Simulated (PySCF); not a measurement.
## Molecular orbitals of PaCl

PBE0 at R = 2.528 Å; PySCF, spin-free X2C with a Gaussian nucleus, basis sets Pa ANO-RCC-VDZP, Cl ANO-RCC-VDZP. State: triplet, about 2.1 electrons in the 5f shell (Mulliken), real f orbitals that mix terms. Only the outer orbitals are listed, counted within each symmetry.

| spin | orbital | occ. | ε (eV) | on Pa (%) | main shells (%) |
| --- | --- | --- | --- | --- | --- |
| α | 19σ | 1 | -21.73 | 16 | 84 Cl s, 13 Pa p |
| α | 20σ | 1 | -9.90 | 17 | 82 Cl p, 8 Pa d |
| α | 11π | 1 | -9.28 | 9 | 91 Cl p |
| α | 11π | 1 | -9.28 | 9 | 91 Cl p |
| α | 2φ | 1 | -5.12 | 100 | 100 Pa f |
| α | 21σ | 1 | -5.06 | 100 | 86 Pa f, 8 Pa s |
| α | 22σ | 1 | -4.68 | 100 | 76 Pa s, 20 Pa d |
| α | 5δ | 0 | -1.88 | 100 | 100 Pa d |
| α | 5δ | 0 | -1.88 | 100 | 99 Pa d |
| α | 12π | 0 | -1.49 | 95 | 84 Pa d, 10 Pa p |
| β | 19σ | 1 | -21.61 | 22 | 78 Cl s, 19 Pa p |
| β | 20σ | 1 | -9.83 | 15 | 84 Cl p |
| β | 11π | 1 | -9.29 | 8 | 91 Cl p |
| β | 11π | 1 | -9.29 | 8 | 92 Cl p |
| β | 21σ | 1 | -4.46 | 100 | 86 Pa s, 11 Pa d |
| β | 5δ | 0 | -1.37 | 100 | 100 Pa d |
| β | 5δ | 0 | -1.37 | 100 | 98 Pa d |
| β | 12π | 0 | -1.30 | 96 | 83 Pa d, 12 Pa p |

Which are the highest filled and the lowest empty level, where do they sit, and how wide is the gap?

Highest filled β 21σ at -4.46 eV (in %: 86 Pa s, 11 Pa d); lowest empty α 5δ at -1.88 eV (in %: 100 Pa d); the gap at PBE0 is 2.58 eV.

The bond order (Mayer) is 1.21 and the ⟨S²⟩ is 2.031. The charge on Pa (Mulliken, basis-dependent) is 0.32. The charge on Pa (Löwdin, basis-dependent) is -0.10 and the dipole moment (positive dipole means Pa(−)Cl(+)) is -2.99 D. The polarisability along the bond is 128.5 bohr³. The polarisability across the bond is 131.9 bohr³.

These are scalar-relativistic numbers at best; spin–orbit coupling would shift them, the dissociation energy most. With d or f electrons several states lie close, and the lowest PBE0 determinant need not be the measured ground state.
